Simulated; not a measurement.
```yaml
crystal:
  periodic: [false, false, false]
  atoms:
    - {symbol: C, position_ang: [0.299713, -2.302294, -0.155735]}
    - {symbol: C, position_ang: [0.361188, -1.171850, 0.864146]}
    - {symbol: C, position_ang: [-1.029457, -0.725850, 1.318221]}
    - {symbol: C, position_ang: [-1.774359, 0.052045, 0.241656]}
    - {symbol: C, position_ang: [-0.955885, 1.239421, -0.243365]}
    - {symbol: C, position_ang: [0.423748, 0.819495, -0.738338]}
    - {symbol: C, position_ang: [1.243081, 2.016815, -1.187093]}
    - {symbol: C, position_ang: [1.150403, 0.031667, 0.347653]}
    - {symbol: H, position_ang: [-0.226458, -3.168349, 0.254608]}
    - {symbol: H, position_ang: [-0.218732, -2.008324, -1.070997]}
    - {symbol: H, position_ang: [1.304932, -2.625611, -0.439164]}
    - {symbol: H, position_ang: [0.889192, -1.560341, 1.743227]}
    - {symbol: H, position_ang: [-0.921501, -0.084600, 2.201652]}
    - {symbol: H, position_ang: [-1.614784, -1.595500, 1.634520]}
    - {symbol: H, position_ang: [-2.000174, -0.604513, -0.606371]}
    - {symbol: H, position_ang: [-2.740001, 0.390976, 0.628706]}
    - {symbol: H, position_ang: [-1.489599, 1.774887, -1.035674]}
    - {symbol: H, position_ang: [-0.828134, 1.953321, 0.582290]}
    - {symbol: H, position_ang: [0.281913, 0.162189, -1.606717]}
    - {symbol: H, position_ang: [2.222013, 1.710882, -1.565955]}
    - {symbol: H, position_ang: [1.410539, 2.704993, -0.352252]}
    - {symbol: H, position_ang: [0.734724, 2.573383, -1.979116]}
    - {symbol: H, position_ang: [2.128889, -0.295337, -0.022182]}
    - {symbol: H, position_ang: [1.348735, 0.712473, 1.186280]}
basis:
  gaussian: {orbitals: def2-TZVPP, fitting: {mean_field: cc-pVTZ-jkfit}}
total_charge: -2
magnetization: {spin_polarized: true, initial_magnetization: 0}
hamiltonian: {xc: {name: HSE06}, dispersion: d3bjatm}
output: {forces: true}
```

```sh
$ dft run in.yaml --threads 4 --pin off --events-out ev --progress --plain --max-ram 46080MiB --backend cuda --devices 0, --max-vram 37GiB
```

Shortened log:

```
Functional definition: HSE06
1112 factors; integrals over basis functions are off by at most 6.7e-1 eV
1112 factors; integrals over basis functions are off by at most 1.8e-7 eV
mean field evaluation 1: about -8534.8388 eV, gradient 3.8e1 eV
mean field evaluation 2: about -8531.2339 eV, gradient 4.5e1 eV
mean field evaluation 4: about -8541.7744 eV, gradient 6.2e0 eV
mean field evaluation 8: about -8542.0806 eV, gradient 2.5e-1 eV
mean field evaluation 16: about -8542.0719 eV, gradient 5.8e-4 eV
mean field evaluation 32: about -8542.1092 eV, gradient 2.8e-5 eV
mean field -8542.10922611 eV, -313.9167240100 hartree, gradient 2.8e-6 eV, S^2 0.496911; 11 other end points of the search recorded, 0 dependent functions left out
reference -8542.10928086 eV, -313.9167260222 hartree; 33, 33 occupied and 439, 439 virtual orbitals, 1112 factors
Total energy: -8542.51857492 eV, -313.9317673012 hartree
Atom 0 at     0.299713    -2.302294    -0.155735 Å, force    -0.157862     0.420194    -0.038685 eV/Å
Atom 1 at     0.361188    -1.171850     0.864146 Å, force    -0.386363     0.537738    -0.389037 eV/Å
Atom 2 at    -1.029457    -0.725850     1.318221 Å, force     0.361879     0.155002    -0.624585 eV/Å
Atom 3 at    -1.774359     0.052045     0.241656 Å, force     0.643804    -0.120980     0.086994 eV/Å
Atom 4 at    -0.955885     1.239421    -0.243365 Å, force     0.073032    -0.352446     0.344585 eV/Å
Atom 5 at     0.423748     0.819495    -0.738338 Å, force     0.059718     0.050282     0.031062 eV/Å
Atom 6 at     1.243081     2.016815    -1.187093 Å, force    -0.109680    -0.088835     0.302175 eV/Å
Atom 7 at     1.150403     0.031667     0.347653 Å, force    -0.491032    -0.161926     0.104530 eV/Å
Atom 8 at    -0.226458    -3.168349     0.254608 Å, force    -0.253837    -0.372963     0.242408 eV/Å
Atom 9 at    -0.218732    -2.008324    -1.070997 Å, force    -0.034061    -0.129689    -0.119897 eV/Å
Atom 10 at     1.304932    -2.625611    -0.439164 Å, force     0.471002    -0.105051    -0.045202 eV/Å
Atom 11 at     0.889192    -1.560341     1.743227 Å, force     0.218328    -0.373503     0.388597 eV/Å
Atom 12 at    -0.921501    -0.084600     2.201652 Å, force     0.011250     0.098822     0.249776 eV/Å
Atom 13 at    -1.614784    -1.595500     1.634520 Å, force    -0.290796    -0.479065     0.215897 eV/Å
Atom 14 at    -2.000174    -0.604513    -0.606371 Å, force    -0.119040    -0.021539     0.025410 eV/Å
Atom 15 at    -2.740001     0.390976     0.628706 Å, force    -0.478047     0.193890     0.212160 eV/Å
Atom 16 at    -1.489599     1.774887    -1.035674 Å, force    -0.221774     0.290507    -0.439581 eV/Å
Atom 17 at    -0.828134     1.953321     0.582290 Å, force    -0.091051     0.086832    -0.127101 eV/Å
Atom 18 at     0.281913     0.162189    -1.606717 Å, force     0.061621     0.125504     0.025415 eV/Å
Atom 19 at     2.222013     1.710882    -1.565955 Å, force     0.382752    -0.114594    -0.176575 eV/Å
Atom 20 at     1.410539     2.704993    -0.352252 Å, force     0.085233     0.233679     0.131581 eV/Å
Atom 21 at     0.734724     2.573383    -1.979116 Å, force    -0.230866     0.218891    -0.378798 eV/Å
Atom 22 at     2.128889    -0.295337    -0.022182 Å, force     0.382528    -0.113066    -0.125726 eV/Å
Atom 23 at     1.348735     0.712473     1.186280 Å, force     0.113263     0.022314     0.104598 eV/Å
Dipole moment:    -0.199367     0.140465     0.010602 e Å
```

**Question.** What is wrong with this run?

**Answer.** The charge is far from anything that the molecule holds. The run converged. The result belongs to that input, not to the molecule as meant.

HSE06 is defined as in plane-wave codes.
